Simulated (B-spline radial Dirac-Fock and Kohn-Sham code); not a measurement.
**Pa: non-radiative channels of the 2p1/2 vacancy**

System: atomic protactinium, configuration 1s2 2s2 2p6 3s2 3p6 3d10 4s2 4p6 4d10 4f14 5s2 5p6 5d10 5f2 6s2 6p6 6d1 7s2.

Input file task.json (cfg lists n, l and occupation; rrms is the nuclear radius in fm):

```json
{"items": [{
  "Z": 91,
  "q": 0,
  "cfg": [[1, 0, 2], [2, 0, 2], [2, 1, 6], [3, 0, 2], [3, 1, 6], [3, 2, 10], [4, 0, 2], [4, 1, 6], [4, 2, 10], [4, 3, 14], [5, 0, 2], [5, 1, 6], [5, 2, 10], [5, 3, 2], [6, 0, 2], [6, 1, 6], [6, 2, 1], [7, 0, 2]],
  "A": 231,
  "rrms": 5.6995,
  "do": ["binding", "quiet", "decay"],
  "holes": ["K", "L1", "L2", "L3", "M1", "M2", "M3", "M4", "M5", "N1", "N2", "N3", "N4", "N5", "N6", "N7"]
}]}
```

Run with: `python xray_run.py task.json out`

Level of theory: one-electron (LDA, Dirac) transition rates at Dirac-Fock energies; a radial atomic solver. Kinetic energies are configuration averages from the vacuum level; the two-hole energies are estimated from single-hole states.

| transition | kinetic energy (eV) | width (meV) | share (%) |
| --- | --- | --- | --- |
| L2-L3M5 | 12.23 | 327 | 7.6 |
| L2-L3N2 | 2295.0 | 244 | 5.7 |
| L2-L3N3 | 2519.1 | 54.5 | 1.3 |
| L2-L3N4 | 2777.7 | 275 | 6.4 |
| L2-L3N5 | 2820.6 | 68.0 | 1.6 |
| L2-L3O2 | 3305.9 | 53.1 | 1.2 |
| L2-L3O4 | 3457.9 | 51.1 | 1.2 |
| L2-M1M2 | 9847.7 | 137 | 3.2 |
| L2-M2M2 | 10187.2 | 134 | 3.1 |
| L2-M2M3 | 11033.0 | 338 | 7.9 |
| L2-M2M4 | 11603.6 | 155 | 3.6 |
| L2-M2M5 | 11761.0 | 230 | 5.4 |
| L2-M3M4 | 12430.6 | 186 | 4.4 |
| L2-M4M4 | 12990.4 | 136 | 3.2 |
| L2-M4M5 | 13157.4 | 552 | 12.9 |
| L2-M2N2 | 14024.0 | 57.3 | 1.3 |
| L2-M2N3 | 14242.5 | 84.8 | 2.0 |
| L2-M2N5 | 14543.3 | 55.6 | 1.3 |
| L2-M3N2 | 14852.1 | 57.2 | 1.3 |
| L2-M3N4 | 15333.1 | 37.5 | 0.9 |
| L2-M4N3 | 15643.0 | 43.5 | 1.0 |
| L2-M4N4 | 15904.0 | 54.4 | 1.3 |
| L2-M4N5 | 15943.4 | 122 | 2.9 |
| L2-M5N4 | 16069.5 | 89.6 | 2.1 |

The listed channels hold 83 % of the non-radiative rate. Summed by principal shells, of 4.27 eV in all: LMM 45.6 %, LMN 19.7 %, LLN 16.3 %, LLM 7.6 %, LMO 3.9 %, LLO 3.2 %.

Values without a named source are computed, but for edge energies of neutral atoms, which are taken from tables.
